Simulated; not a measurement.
Rn+, 85 electrons, occupied as [Xe] 4f14 5d9.75 6s2 6p5 7s0.25 (fractional occupations, a model configuration). Method: scalar-relativistic Kohn-Sham, MS2 meta-GGA, spin-polarised, spherical densities, finite nucleus; open shells are filled with parallel spins first (spin-orbit coupling, left out, can overturn this in heavy ions); meta-GGA in the generalised Kohn-Sham scheme; Fermi nuclear charge, rms radius 5.6915 fm; computed with a radial shooting solver on a logarithmic mesh with Libxc functionals.

Local quantities along the radius. ELF = 1/(1 + alpha^2) is the electron localisation function; alpha = (tau - tau_W)/tau_unif compares the Pauli kinetic energy density with that of the uniform gas (summed over spins). tau is taken from the large components.

```
   r/bohr * ELF (the largest magnitude, 0.999, reaches the edge; | marks zero)
 0.001338 |                                                      *
 0.001583 |                                                      *
 0.001858 |                                                      *
 0.002198 |                                                      *
   0.0026 |                                                      *
 0.003076 |                                                      *
 0.003638 |                                                      *
 0.004269 |                                                      *
  0.00505 |                                                      *
 0.005974 |                                                     *
 0.007067 |                                                     *
 0.008294 |                                                    *
 0.009811 |                                                 *
  0.01161 |                                            *
  0.01373 |                                    *
  0.01624 |                          *
  0.01906 |                   *
  0.02254 |                  *
  0.02667 |                      *
  0.03155 |                              *
  0.03702 |                                     *
  0.04379 |                                        *
   0.0518 |                                      *
  0.06128 |                               *
  0.07249 |                     *
  0.08507 |                  *
   0.1006 |                         *
    0.119 |                                  *
   0.1408 |                                      *
   0.1653 |                                 *
   0.1955 |                    *
   0.2312 |               *
   0.2735 |                          *
   0.3236 |                                     *
   0.3797 |                                      *
   0.4492 |                               *
   0.5314 |                   *
   0.6286 |                 *
   0.7377 |                           *
   0.8726 |                                   *
    1.032 |                                 *
    1.221 |                       *
    1.444 |                  *
    1.695 |                      *
    2.005 |                                 *
    2.372 |                                       *
    2.806 |                                   *
    3.293 |                       *
    3.895 |        *
    4.608 |  *
    5.451 |   *
    6.448 |          *
    7.566 |                             *
    8.951 |                                              *
    10.59 |                                                    *
    12.53 |                                                     *
```

On this mesh the ELF has minima near r = 0.023, 0.085, 0.23, 0.63, 1.4, 4.6 bohr, which separate the shells, and maxima near 0.044 (0.74), 0.14 (0.71), 0.38 (0.71), 0.87 (0.66), 2.4 (0.72).

Self-consistent cycle (total energy in hartree, residual of the potential): 1: -23536.25586, 1e+01; 2: -23544.28049, 6e+00; 3: -23545.95256, 1e+00; 4: -23545.95888, 2e-01; 5: -23545.96757, 3e-02; 6: -23545.97918, 6e-03; 7: -23545.97929, 2e-04; 8: -23545.97928, 1e-04; 9: -23545.97928, 1e-04; 10: -23545.97928, 2e-06.

Timing: the run behind this took 0.36 s (wall time) on one thread of Arm Neoverse N1. The host was shared with other jobs.
